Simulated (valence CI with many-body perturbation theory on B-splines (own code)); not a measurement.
**Valence orbitals of Md²⁰⁺**

Level of theory: relativistic CI+MBPT: three valence electrons over a frozen Dirac-Fock core [Xe] 4f14 5d10, radial functions for each j: 8 s, 8 p, 9 d, 9 f, 6 g, 3 h, 2 i, with the one-electron correlation potential Σ1 (screened to all orders), the two-electron term Σ2, the three-electron term Σ3, Breit, model QED; selected single and double excitations, second order for the rest, scaled by the run's own slope (own B-spline code, finite nucleus).

No measured levels were compared; by estimate terms of the open shell hold to a few per cent of their energy, and close levels can change places; configurations with another count of f electrons can be misplaced by thousands of cm⁻¹. Core correlation moves these levels by up to 11000 cm⁻¹, and in measured spectra 5 to 20 % of such shifts remained as error; rates that hang on mixing are uncertain with them.

These are the spectroscopic orbitals of the CI (the correlating ones are not listed), shaped by the core and the other valence electrons. h is the expectation value of the core's Dirac-Fock operator, without the valence repulsion; Σ1 is computed up to l = 3 at one energy for each symmetry, that of its lowest orbital but kept below the first core excitation, so for empty shells it is not the orbital's own correlation shift; Breit and QED include the response of the core.

| Orbital | h (hartree) | Σ1 (cm⁻¹) | Breit (cm⁻¹) | QED (cm⁻¹) | ⟨r⟩ (bohr) |
| --- | --- | --- | --- | --- | --- |
| 6s1/2 | -17.871 | -24805 | 3304 | 3033 | 1.015 |
| 7s1/2 | -11.069 | -8003 | 1609 | 1438 | 1.628 |
| 8s1/2 | -7.5771 | -3731 | 856 | 774 | 2.393 |
| 6p1/2 | -16.553 | -24726 | 5170 | 402 | 1.057 |
| 7p1/2 | -10.404 | -7935 | 2460 | 188 | 1.702 |
| 8p1/2 | -7.1937 | -3816 | 1341 | 105 | 2.487 |
| 6p3/2 | -15.142 | -21477 | 2115 | 478 | 1.161 |
| 7p3/2 | -9.7134 | -7351 | 1064 | 238 | 1.827 |
| 8p3/2 | -6.7968 | -3615 | 722 | 136 | 2.636 |
| 6d3/2 | -13.166 | -16142 | 1457 | -154 | 1.264 |
| 7d3/2 | -8.6678 | -6343 | 765 | -77.8 | 1.979 |
| 8d3/2 | -6.1739 | -3342 | 457 | -45.7 | 2.832 |
| 6d5/2 | -12.922 | -14839 | 822 | -50.4 | 1.291 |
| 7d5/2 | -8.5399 | -5981 | 440 | -24.6 | 2.011 |
| 8d5/2 | -6.0976 | -3183 | 275 | -14.3 | 2.869 |
| 5f5/2 | -17.411 | -22656 | 24.2 | -458 | 0.7791 |
| 6f5/2 | -10.553 | -9627 | 155 | -160 | 1.462 |
| 5f7/2 | -17.274 | -21586 | -772 | -343 | 0.7887 |
| 6f7/2 | -10.49 | -9508 | -154 | -116 | 1.473 |
| 5g7/2 | -11.898 |  | -752 | -136 | 0.9760 |
| 5g9/2 | -11.895 |  | -935 | -120 | 0.9780 |

Among the shells of the start configuration 5f1 6s2, Σ1 is largest in size for 6s1/2, where it is 0.63 % of h.

Lowest root of each symmetry, sizes in configuration state functions:

```tsv
J	Parity	Roots	Reference	Variational	Second order	Change by selected CI (cm⁻¹)	Change by second order (cm⁻¹)
1/2	even	4	40	5852	21351	-5909	-2
3/2	even	5	69	9725	35303	-4092	-2
5/2	even	7	85	12866	47092	-4569	-3
7/2	even	7	83	13470	48309	-3479	-3
9/2	even	5	71	12019	43166	-4174	-3
11/2	even	3	50	8924	34780	-3704	-4
13/2	even	2	33	6475	25498	-3879	-4
1/2	odd	4	26	5670	21284	-2979	-3
3/2	odd	6	50	7870	28789	-4087	-3
5/2	odd	7	60	11391	44414	-2712	-6
7/2	odd	6	59	11483	46126	-2749	-7
9/2	odd	7	47	10156	37396	-2681	-1
11/2	odd	5	32	8707	41182	-2400	-1
13/2	odd	4	17	8164	31641	-2683	-1
15/2	odd	3	9	4988	15960	-3029	-2
17/2	odd	1	2	2861	15583	-3724	-4
```

Run time: the calculation behind this took 3 min on one thread of Intel Xeon at 2.3 GHz. The host was shared with other jobs, which can slow a run.
